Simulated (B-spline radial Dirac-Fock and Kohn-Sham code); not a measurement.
## Atomic SCF run for B²⁺

ΔSCF core binding energies without Breit or QED terms, calculated with a B-spline atomic structure program. Keys: rel is the Hamiltonian (dirac, or spin-free x2c and nr, where L3 and M5 stand for the whole 2p and 3d shells), method is hf or an exchange,correlation pair (spin-unpolarised, also for the hole states), nuc the nuclear model, radius_factor scales its radius, rmax is the box in bohr, h the logarithmic mesh step, order the B-spline order, points the quadrature points per cell, c_factor scales the speed of light, and damp, ndamp, maxit and tol steer the iteration. The run stops when the commutator error falls below 10·tol·max(1, Z/10), or the numerical noise floor, and the energy has settled to about 1e-8 Ha; the virial ratio is −V/T.

Input (task.json):

```json
{"items": [{"Z": 5, "q": 2, "cfg": [[1, 0, 2], [2, 0, 1]], "A": 11, "rrms": 2.406, "do": "settings", "holes": ["K", "L3", "M5"],
  "settings": [{"rel": "dirac", "method": "hf", "nuc": "gauss", "radius_factor": 1.0, "rmax": 60.0, "h": 0.3, "order": 8, "points": 10, "c_factor": 1.0, "maxit": 60, "damp": 0.5, "ndamp": 3, "tol": 1e-06}]}]}
```

Command: `python xray2_run.py task.json out`

Ground-state iterations:

```
iter   energy (Ha)        error
   1      -22.95259551  4.56e-01
   2      -23.38276609  1.59e-02
   3      -23.38319669  7.82e-03
   4      -23.38329808  3.87e-03
   5      -23.38332990  1.24e-04
   6      -23.38332994  4.04e-06
```

The ground state converged in 6 iterations, with total energy -23.38333 Ha, virial ratio 1.99937 and highest orbital energy -37.83 eV. Holes are computed only in closed shells, and unreliable hole states are left out.
